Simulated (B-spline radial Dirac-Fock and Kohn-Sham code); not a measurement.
## How the binding energies of Th²⁹⁺ add up

System: the Th²⁹⁺ ion, [Kr] 4d10 4f14 5s1; nuclear rms radius 5.7848 fm (A = 232).

The run's input, task.json:

```json
{"items": [{
  "Z": 90,
  "q": 29,
  "cfg": [[1, 0, 2], [2, 0, 2], [2, 1, 6], [3, 0, 2], [3, 1, 6], [3, 2, 10], [4, 0, 2], [4, 1, 6], [4, 2, 10], [4, 3, 14], [5, 0, 1]],
  "A": 232,
  "rrms": 5.7848,
  "do": ["binding"]
}]}
```

Command: `python xray_run.py task.json out`

Model: relaxed Dirac-Fock hole states (ΔSCF) with Breit and QED corrections and a finite nucleus. Program: a radial atomic solver. No correlation. Energies are counted from the vacuum level. Subshells whose hole state is unreliable or did not converge are left out.

All terms are in eV, carry their sign (relaxation lowers the binding energy) and add up to the binding energy; ⟨r⟩ is the mean radius of the orbital in the initial state.

```
subshell  −ε (Koopmans)  relaxation    Gaunt  retardation      QED  binding energy  ⟨r⟩ (bohr)
       K       111264.9      -86.76  -491.08        47.11  -236.97        110497.2       0.014
      L1        21453.3      -46.63   -59.23         4.56   -38.70         21313.3       0.058
      L2        20677.0      -51.79  -100.10         9.77    -2.66         20532.2       0.048
      L3        17236.6      -46.35   -64.31        15.10    -4.96         17136.1       0.057
      M1         6042.2      -21.53   -12.01         0.95    -9.16               ?       0.152
      M2         5690.9      -22.55   -20.16         1.67    -0.93          5648.9       0.143
      M3         4892.1      -19.70   -12.63         3.11    -1.35          4861.5       0.161
      M4         4336.8      -23.01    -9.36         0.97     0.60          4306.0       0.139
      M5         4173.9      -22.05    -6.70         1.05     0.19          4146.4       0.144
      N2         1965.2       -5.02    -5.11         0.45    -0.22          1955.3       0.328
      N3         1752.9       -3.90    -3.07         0.82    -0.34          1746.4       0.360
      N4         1498.5       -4.18    -1.95         0.21     0.15          1492.7       0.356
      N5         1458.4       -3.83    -1.31         0.24     0.05          1453.5       0.366
      N6         1125.0       -4.52    -0.42         0.01     0.13          1120.2       0.352
      N7         1114.7       -4.32    -0.13         0.01     0.09          1110.3       0.356
      O1          980.5       -0.44    -1.03         0.10    -0.77           978.4       0.639
```

Task: Which binding energy belongs in the row of M1?

Result: 6000.4 eV, the sum of the terms in that row (to rounding).

For the deepest level, K (1s), the Breit terms make up -0.402 % of the binding energy, QED -0.214 % and orbital relaxation -0.079 %.

Spin-orbit splittings: 2p 3396.1 eV, 3p 787.4 eV, 3d 159.7 eV, 4p 208.9 eV, 4d 39.21 eV, 4f 9.86 eV.

Going to the tabulated ground configuration of the next ion removes an electron from O1 (5s), computed at 978.4 eV. NIST lists 1010 ± 50 eV as the ionisation energy of this species (theoretical), +31.60 eV from the computed value, within the stated uncertainty.
